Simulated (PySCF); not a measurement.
Stepwise substitution at one centre (In Br-N(CH3)2). All species are isolated molecules in the gas phase. One relaxed conformer stands for each flexible species; it need not be the lowest. Strings in code marks are SMILES.

Level of theory: PBE-D3(BJ)/def2-TZVP // B3LYP-D3(BJ)/def2-SVP run with PySCF. All candidates: neutral, multiplicity 1. Excitations are Tamm–Dancoff values on a coarser integration grid. The basis has no diffuse functions, so Rydberg states are missing or too high.

```
Quantity               Result
-------------------  --------
HOMO                 -4.41 eV
HOMO–LUMO gap         2.65 eV
T1 excitation (TDA)   2.47 eV
```

Which member has these values?
A. `C[N](C)[In]([Br])[Br]` (C–N–In–Br torsion 180°)
B. `C[N](C)[In]([Br])[N](C)C` (C–N–In–Br torsion 174°, Br–In–N–C torsion -11°)
C. `[Br][In]([Br])[Br]`
D. `C[N](C)[In]([N](C)C)[N](C)C`

D, `C[N](C)[In]([N](C)C)[N](C)C`. The others give `C[N](C)[In]([Br])[N](C)C` (C–N–In–Br torsion 174°, Br–In–N–C torsion -11°): -4.78 eV, 2.37 eV, 2.19 eV; `[Br][In]([Br])[Br]`: -7.44 eV, 3.36 eV, 3.23 eV; `C[N](C)[In]([Br])[Br]` (C–N–In–Br torsion 180°): -5.39 eV, 2.15 eV, 1.99 eV
